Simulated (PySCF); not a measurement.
Someone meant to run PySCF with B3LYP/6-31G, IEF-PCM(water) on BCl, charge +1, doublet, geometry from GFN2-xTB (the spin is typed, not shown lowest).

Input for PySCF:
```python
from pyscf import gto, scf, dft, solvent

mol = gto.Mole()
mol.atom = '''
    B    -0.00000000   -0.00000000   -1.16598772
    Cl    0.00000000    0.00000000    0.34293756
'''
mol.basis = '6-31g'
mol.charge = 1
mol.spin = 1
mol.verbose = 3
mol.build()

mf = dft.UKS(mol)
mf.xc = 'b3lyp'
mf = mf.PCM()
mf.with_solvent.method = 'IEFPCM-SMD'
mf.with_solvent.eps = 78.3553
mf.kernel()
```

Output, abridged:

```
WARN: PCM is an experimental feature. It is still in testing.
Features and APIs may be changed in the future.

Traceback (most recent call last):
  File "input.py", line 19, in <module>
  File "<string>", line 2, in kernel
  File "site-packages/pyscf/scf/hf.py", line 2099, in scf
  File "site-packages/pyscf/scf/hf.py", line 132, in kernel
  File "site-packages/pyscf/solvent/_attach_solvent.py", line 88, in get_veff
  File "site-packages/pyscf/solvent/ddcosmo.py", line 764, in kernel
  File "site-packages/pyscf/solvent/pcm.py", line 470, in _get_vind
  File "site-packages/pyscf/solvent/pcm.py", line 445, in build
RuntimeError: Unknown implicit solvent model: IEFPCM-SMD
```

### Question
What went wrong, and how is it mended?

### Answer
The model's name is misspelt. The run stops with an error: `RuntimeError: Unknown implicit solvent model: IEFPCM-SMD`. Mend: 'IEF-PCM'.
```diff
 mf = mf.PCM()
-mf.with_solvent.method = 'IEFPCM-SMD'
+mf.with_solvent.method = 'IEF-PCM'
 mf.with_solvent.eps = 78.3553
```
The mended run converges to -484.66602 Eh.
